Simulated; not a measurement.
Polarisability of neutral neptunium, [Rn] 5f4 6d1 7s2, at imaginary frequency. Method: scalar-relativistic Kohn-Sham, LDA (Slater exchange, VWN5 correlation), spin-polarised, spherical densities, finite nucleus; open shells are filled with parallel spins first (spin-orbit coupling, left out, can overturn this in heavy ions); Fermi nuclear charge, rms radius 5.7436 fm; computed with a radial shooting solver on a logarithmic mesh with Libxc functionals. Response by self-consistent Sternheimer equations with the Hartree and adiabatic LDA kernel, the relativistic mass of each level held fixed and spin-orbit coupling left out.

w (hartree),alpha1(iw) (bohr^3)
0.00266,139.6
0.0143,137.7
0.0360,128.9
0.0697,109.7
0.118,82.91
0.186,56.36
0.280,36.12
0.413,22.84
0.605,14.53
0.892,9.172
1.35,5.533
2.12,3.043
3.59,1.445
6.94,0.5280
17.5,0.1167

Static values: alpha1 = 139.6 bohr^3 (20.69 angstrom^3; uncoupled 276.3). Recommended static value: 151 bohr^3 (Schwerdtfeger and Nagle, 2023 table).

The calculation behind this took 2.8 s on one thread (processor not recorded).
